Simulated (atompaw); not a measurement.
**Logarithmic derivatives: phosphorus, PAW (atompaw)**

atompaw 4.2.0.5 input, output lines left out:

```
P 15
GGA-PBE scalarrelativistic loggrid 1500 logderivrange -3 5 201
3 3 0 0 0 0
3 0 1.75
3 1 3.25
0 0 0
c
c
v
c
v
2
2.20 1.85 1.75 1.45
y
3.25
n
y
-0.05
n
y
0.35
y
1.8
n
custom rrkj gramschmidtortho besselshape
3 0 ultrasoft
1.65
2.20
2.20
2.20
2.05
2.05
```

The phase is arctan(r·u′/u) with u = r·R(r), unwrapped; energies in Ry, scanned from -3 to 5 Ry. A pole is an energy at which the radial function vanishes at the test radius. The pseudo phase is shifted by a multiple of π to meet the all-electron one at the reference energy, and phase errors are pseudo minus all-electron; the curves can meet again beyond the range given. Levels narrower than the energy grid can be missing from the lists of poles.

Problem. For each channel, where are the poles, and over which energies does the pseudopotential scatter like the atom?

Solution.

```
channel  radius (bohr)  reference energy (Ry)  poles, all-electron  poles, pseudo  unbroken range about the reference energy with phases within 0.05 rad  phase error 1 Ry above the reference energy (rad)
      s           2.21                  -1.04                 0.36           0.35                                                        the whole range                                             -0.001
      p           2.21                  -0.42                 1.38           1.38                                                              below 4.2                                             -0.000
      d           2.21                   0.35                 2.53           2.54                                                              below 4.8                                             +0.000
```

Phases in the s channel:

```json
{"E (Ry)": "-3.00", "all-electron": "1.182", "pseudo": "1.181"}
{"E (Ry)": "-2.52", "all-electron": "1.085", "pseudo": "1.083"}
{"E (Ry)": "-2.04", "all-electron": "0.879", "pseudo": "0.877"}
{"E (Ry)": "-1.56", "all-electron": "0.282", "pseudo": "0.280"}
{"E (Ry)": "-1.08", "all-electron": "-0.825", "pseudo": "-0.825"}
{"E (Ry)": "-0.60", "all-electron": "-1.298", "pseudo": "-1.298"}
{"E (Ry)": "-0.12", "all-electron": "-1.476", "pseudo": "-1.476"}
{"E (Ry)": "0.36", "all-electron": "-1.571", "pseudo": "-1.572"}
{"E (Ry)": "0.84", "all-electron": "-1.636", "pseudo": "-1.636"}
{"E (Ry)": "1.32", "all-electron": "-1.689", "pseudo": "-1.690"}
{"E (Ry)": "1.80", "all-electron": "-1.740", "pseudo": "-1.740"}
{"E (Ry)": "2.28", "all-electron": "-1.796", "pseudo": "-1.797"}
{"E (Ry)": "2.76", "all-electron": "-1.868", "pseudo": "-1.868"}
{"E (Ry)": "3.24", "all-electron": "-1.971", "pseudo": "-1.971"}
{"E (Ry)": "3.72", "all-electron": "-2.148", "pseudo": "-2.148"}
{"E (Ry)": "4.20", "all-electron": "-2.510", "pseudo": "-2.518"}
{"E (Ry)": "4.68", "all-electron": "-3.232", "pseudo": "-3.265"}
```

Cost: the atompaw run behind this needed 1.4 s (wall time) on one thread (processor not recorded).
